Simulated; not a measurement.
Reactions of CH$_{6}$BClSi, SMILES `CB[SiH2]Cl`.

Computed with an electronic-structure code on PBE0-D4/def2-TZVP structures; ΔE is electronic, products minus reactants. CCSD(T)/CBS is the MP2 limit (def2-TZVPP, def2-QZVPP) plus CCSD(T) − MP2 in def2-TZVPP, frozen cores. This one scheme is used for every species, atoms too. Double bonds are as drawn, so ΔE can hold a change between cis and trans. Functionals use def2-TZVPP. No spin–orbit coupling; open shells (•) take unrestricted orbitals. Spin–orbit coupling would lower the free atoms: a little for B, C, Cl, Si. def2 core potentials past Kr. Bonds to Br, Te are less sure, by a few kJ/mol each and by 10 to 20 or more in all where they break to atoms, as the def2 sets lack core-valence functions. Scalar relativity is left out up to krypton. One conformer a species, not always the lowest.

```json
{"reaction": "`CB[SiH2]Cl` + H–F → `FB[SiH2]Cl` + CH₄", "CCSD(T)/CBS(def2) (kcal/mol)": "-30.9"}
{"reaction": "`CB[SiH2]Cl` → B• + C• + Cl• + 6 H• + Si•", "CCSD(T)/CBS(def2) (kcal/mol)": "809.6"}
{"reaction": "`CB[SiH2]Cl` + `[AlH2][SiH2]Cl` → `CB[SiH2][SiH2][AlH2]` + Cl₂", "CCSD(T)/CBS(def2) (kcal/mol)": "79.1"}
{"reaction": "`CB[SiH2]Cl` + `C[SiH](N)Cl` → `C[SiH](Cl)N[SiH2]Cl` + `BC`", "CCSD(T)/CBS(def2) (kcal/mol)": "-21.0"}
{"reaction": "`CB[SiH2]Cl` + HCl → `CBCl` + `[SiH3]Cl`", "CCSD(T)/CBS(def2) (kcal/mol)": "?"}
{"reaction": "`CB[SiH2]Cl` + `C[SiH](S)[SiH2]Cl` → `CB[SiH2][SiH2]Cl` + `C[SiH](S)Cl`", "CCSD(T)/CBS(def2) (kcal/mol)": "-4.7"}
{"reaction": "`CB[SiH2]Cl` + `CC(O)=S` → `CBCC(O)=S` + `[SiH3]Cl`", "CCSD(T)/CBS(def2) (kcal/mol)": "?"}
{"reaction": "`CB[SiH2]Cl` + `[CH3][Al]([F])[F]` → `FB[SiH2]Cl` + `[CH3][Al]([CH3])[F]`", "CCSD(T)/CBS(def2) (kcal/mol)": "14.9"}
{"reaction": "`CB[SiH2]Cl` + H₂Te → `CB[TeH]` + `[SiH3]Cl`", "CCSD(T)/CBS(def2) (kcal/mol)": "?"}
{"reaction": "`CB[SiH2]Cl` + `Br/C=C\\Br` → `CB/C=C/Br` + `Cl[SiH2]Br`", "CCSD(T)/CBS(def2) (kcal/mol)": "-48.5"}
```

Q: Fill in the missing values. (Best estimate.)

A: The calculation gave: `CB[SiH2]Cl` + HCl → `CBCl` + `[SiH3]Cl`: -28.9 kcal/mol; `CB[SiH2]Cl` + `CC(O)=S` → `CBCC(O)=S` + `[SiH3]Cl`: -1.3 kcal/mol; `CB[SiH2]Cl` + H₂Te → `CB[TeH]` + `[SiH3]Cl`: -24.0 kcal/mol.

Largest T1 diagnostic: 0.017, for `CC(O)=S`.

Wall-clock times of runs on species here (2 to 15 atoms): PBE0-D4/def2-TZVPP single point (25 runs), 0.15 to 6 s each on 2 to 4 threads, plus one NVIDIA H100 GPU for one of the runs; PBE0-D4/def2-TZVP relaxation (25 runs), 0.65 s to 2.3 min each on 2 to 4 threads, plus one NVIDIA H100 GPU for 2 of the runs; MP2/def2-QZVPP single point (17 runs), 4.3 to 46 s each on 2 to 4 threads, plus one NVIDIA H100 GPU for one of the runs; PBE0-D4/def2-TZVP vibrational analysis (20 runs), 1.2 s to 5.3 min each on 2 to 4 threads, plus one NVIDIA H100 GPU for one of the runs. They ran on various AMD EPYC, Arm Neoverse and Intel Xeon processors (where recorded). Some hosts and some GPUs were shared, and the program was a development build.
